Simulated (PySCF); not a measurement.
# Nuclear quadrupole coupling in `C/C=C(/[SiH3])OC(=O)OC`

Compound: C5H10O3Si.
Z-matrix (Å and degrees, GFN2-xTB geometry), rows numbered from 1:
```
C 
C   1  1.4915
C   2  1.3301  1  126.40
Si  3  1.8996  2  124.52  1  -179.62
O   3  1.4057  2  116.40  1    -0.36
C   5  1.3096  3  117.17  2   173.71
O   6  1.2075  5  125.98  3    -0.95
O   6  1.3315  5  109.62  3   178.85
C   8  1.4228  6  116.28  5   178.96
H   1  1.0860  2  110.95  3     0.90
H   1  1.0900  2  110.06  3  -119.97
H   1  1.0898  2  109.91  3   121.78
H   2  1.0792  1  116.49  3  -179.96
H   4  1.4757  3  100.78  2     6.56
H   4  1.4588  3  111.88  2   118.98
H   4  1.4573  3  112.83  2  -106.91
H   9  1.0919  8  110.05  6   -82.53
H   9  1.0872  8  106.05  6   158.24
H   9  1.0910  8  110.58  6    38.10
```

Field gradients from the PBE0/pcSseg-1 density (PySCF, non-relativistic), principal values in atomic units, ordered |Vxx| ≤ |Vyy| ≤ |Vzz|:

| atom | Vxx | Vyy | Vzz |
| --- | --- | --- | --- |
| O5 | -0.5874 | -1.0928 | 1.6802 |
| O7 | 0.3699 | 0.8667 | -1.2366 |
| O8 | -0.4789 | -1.3421 | 1.8210 |

Problem. Find the asymmetry η = (Vxx − Vyy)/Vzz and the couplings χ = eQV/h (234.96 MHz × Q in barn × V in au), with Q(17O) = −0.0256 b.

Solution. 
| atom | environment | nucleus | η | χzz (MHz) | χxx (MHz) | χyy (MHz) |
| --- | --- | --- | --- | --- | --- | --- |
| O5 | oxygen singly bound to a carbonyl carbon | 17O | 0.30 | -10.11 | 3.53 | 6.57 |
| O7 | carbonate carbonyl oxygen | 17O | 0.40 | 7.44 | -2.22 | -5.21 |
| O8 | oxygen singly bound to a carbonyl carbon | 17O | 0.47 | -10.95 | 2.88 | 8.07 |

Problem. What is Vzz at O8 in SI units (1 au = 9.71736 × 10²¹ V/m²)?

Solution. 1.8210 au = 17.695 × 10²¹ V/m².

Problem. What couplings would deuterons (Q(2H) = 0.00286 b) have in place of the hydrogens, at this geometry?

Solution. 
```csv
atom,bonded to,bond length (Å),Vzz (au),η,χzz (kHz)
H10,C1,1.086,0.3119,0.02,210
H11,C1,1.090,0.3111,0.02,209
H12,C1,1.090,0.3113,0.02,209
H13,C2,1.079,0.3268,0.07,220
H14,Si4,1.476,0.1530,0.04,103
H15,Si4,1.459,0.1670,0.04,112
H16,Si4,1.457,0.1683,0.04,113
H17,C9,1.092,0.2962,0.10,199
H18,C9,1.087,0.3052,0.08,205
H19,C9,1.091,0.2928,0.11,197
```

Geometry: GFN2-xTB, one conformer, isolated molecule. GFN2-xTB bond lengths can be off by several hundredths of an ångström, more for odd bonds, and the gradients follow them. These gradients aren't converged with respect to the basis.

The PBE0/pcSseg-1 NMR shielding run behind this (19 atoms in its input) took 1.8 min (wall time) on one thread of AMD EPYC, with a peak memory of 0.93 GiB. The host was shared, so the time is rough.
